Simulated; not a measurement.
Calculated with an electronic-structure code (gas phase, PBE0-D4/def2-TZVP geometries, no zero-point term in ΔE). CBS: MP2 limit from def2 TZ/QZ plus the TZ coupled-cluster correction, frozen cores. DFT in def2-TZVPP. B3LYP here is the variant with VWN-RPA as its local correlation; programs differ in this. def2 core potentials past Kr. For Br, W outer-core shells are correlated without core-valence functions, which leaves a few kJ/mol of doubt a bond. Scalar relativity is left out up to krypton. Each species was taken in one conformer, which may not be the lowest.

`C[O][Al]([SH])[Br]` + `C[O][W](=[O])(=[O])[N](C)C` → `C[N](C)[Al]([SH])[Br]` + `C[O][W](=[O])(=[O])[O]C`  (redistribution)

`C[O][Al]([SH])[Br]`:

```xyz
9

C     0.838   -1.386    0.070
O    -0.204   -0.453   -0.019
Al   -0.329    1.214   -0.029
S    -2.277    2.138   -0.187
Br    1.503    2.505    0.120
H     0.838   -2.025   -0.818
H     1.819   -0.906    0.150
H     0.692   -2.021    0.949
H    -2.880    0.935   -0.237
```

`C[O][W](=[O])(=[O])[N](C)C`:

Z-matrix (Å, degrees):
```
W
C 1 2.985
O 1 1.714 2 128.4
O 1 1.877 2 108.1 3 135.6
O 1 1.714 2 87.3 3 -114.4
N 1 1.934 2 24.0 3 40.5
C 1 3.056 2 124.5 3 145.0
C 1 2.983 2 47.9 3 37.4
H 2 1.096 1 124.4 3 -114.2
H 2 1.090 1 78.1 3 141.4
H 2 1.097 1 122.2 3 37.3
H 7 1.092 1 133.5 2 -29.5
H 7 1.094 1 97.2 2 -154.2
H 7 1.094 1 97.3 2 95.3
H 8 1.090 1 78.0 2 -178.9
H 8 1.096 1 124.4 2 76.8
H 8 1.097 1 122.2 2 -74.8
```

`C[N](C)[Al]([SH])[Br]`:

Z-matrix (Å, degrees):
```
C
N 1 1.444
H 1 1.092 2 110.9
H 1 1.099 2 111.3 3 120.1
H 1 1.099 2 111.3 3 -120.1
C 2 1.444 1 112.7 3 180.0
Al 2 1.759 1 125.0 3 -0.0
H 6 1.093 2 111.2 1 -179.9
H 6 1.099 2 111.4 1 60.1
H 6 1.099 2 111.4 1 -59.9
S 7 2.176 2 119.9 1 -179.9
Br 7 2.255 2 120.0 1 -0.0
H 11 1.344 7 92.1 2 -180.0
```

`C[O][W](=[O])(=[O])[O]C`:

Cartesian coordinates in Å:
```
C 2.409 1.141 1.248
O 1.372 0.359 0.709
W -0.288 0.530 -0.115
O -1.379 1.351 0.914
O -0.150 1.471 -1.536
O -0.939 -1.165 -0.525
C -2.054 -1.795 -1.105
H 2.039 1.738 2.086
H 2.823 1.805 0.485
H 3.194 0.472 1.605
H -2.962 -1.553 -0.547
H -1.893 -2.875 -1.075
H -2.171 -1.479 -2.145
```

```
             level  ΔE (kJ/mol)  difference from CCSD(T)/CBS
            PBE-D4         15.3                         -8.6
           PBE0-D4         16.6                         -7.3
          B3LYP-D4         18.3                         -5.6
              PBE0         15.9                         -8.0
             B3LYP         17.1                         -6.8
    MP2/def2-TZVPP         25.8                          1.9
SCS-MP2/def2-TZVPP         24.0                          0.1
     HF/def2-QZVPP         16.5                         -7.4
SCS-MP2/def2-QZVPP         24.5                          0.6
     MP2/CBS(def2)         26.4                          2.5
       CCSD(T)/CBS         23.9                            0
```

Largest T1 diagnostic among the species: 0.021, so the coupled-cluster value is less sure than usual.

In def2-TZVPP, CCSD(T) changes the Hartree–Fock value by +7.4 kJ/mol (the triples alone add +0.6 kJ/mol) and MP2 changes it by +9.9 kJ/mol.

CCSD(T)/CBS has its own doubt, a few kJ/mol and more with outer-core shells, so smaller differences from it don't rank the levels.

Wall times of runs on species here (9 to 17 atoms): PBE-D4/def2-TZVPP single point (4 runs), 2.3 to 5.5 s each on 2 to 4 threads, plus one NVIDIA H100 GPU for 3 of the runs; PBE0-D4/def2-TZVPP single point (4 runs), 2 to 4.2 s each on 2 to 4 threads, plus one NVIDIA H100 GPU for 3 of the runs; B3LYP-D4/def2-TZVPP single point (4 runs), 2.8 to 4.9 s each on 2 to 4 threads, plus one NVIDIA H100 GPU for 3 of the runs; CCSD(T)/def2-TZVPP single point (4 runs), 9.6 s to 3 min each on 2 to 4 threads, plus one NVIDIA H100 GPU for 3 of the runs; PBE0-D4/def2-TZVP relaxation (4 runs), 14 s to 1.7 min each on 2 to 4 threads, plus one NVIDIA H100 GPU for 3 of the runs; PBE0-D4/def2-TZVP vibrational analysis (2 runs), 2.3 to 2.4 min each on 2 to 4 threads, plus one NVIDIA H100 GPU for one of the runs. The processor was AMD EPYC 7R13 (where recorded). Some hosts and some GPUs were shared with other jobs. The program was a development build.
